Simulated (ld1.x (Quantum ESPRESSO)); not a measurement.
## Building the PAW potential for beryllium (LDA (PZ), non-relativistic).

beryllium (Be), PAW, made with ld1.x (Quantum ESPRESSO) 7.5 (LDA (PZ), non-relativistic). Core none, reference 1s2 2s2 2p0. Waves: 1s (bound): rcut 0.65, rcutus 0.70 bohr; 2s (bound): rcut 0.65, rcutus 0.70 bohr; 2p (bound, empty): rcut 2.65, rcutus 3.10 bohr; 2p channel at 4.6 Ry: rcut 2.65, rcutus 3.10 bohr. Local part: all-electron potential smoothed inside 1.70 bohr (lloc = -1). Core correction: none. Augmentation charge: PSQ, inside the norm-conserving radii.

All-electron outer shells of the reference configuration (LDA (PZ), non-relativistic, ld1.x):

| shell | level (eV) | outermost node (bohr) | outermost maximum (bohr) |
| --- | --- | --- | --- |
| 1s | -104.92 | – | 0.27 |
| 2s | -5.61 | 0.60 | 2.04 |
| 2p | -2.11 | – | 2.28 |

What the tests gave:

```json
{"Cutoffs needed": "120 Ry and 180 Ry (the cutoffs (Ry, on a coarse ladder) from which the occupation-weighted sum of valence levels, in a spherical-Bessel basis at the reference potential, stays within 10 and 1 mRy of its value at 400 Ry)", "Ghost test": "no extra level below or beside the all-electron valence levels (s, p, d, f tested) (spherical-Bessel basis up to 400 Ry, 20 bohr box)", "Largest excitation error": "-88 meV (all-electron minus pseudo) for 1s1 2s2 2p0, out of 7 test configurations", "Lowest eigenvalue of the overlap operator": "0.67 (s channel)", "Density cutoff estimated by the generator": "641 Ry"}
```

Generation and tests took about 0.79 s on one core of a shared server CPU.
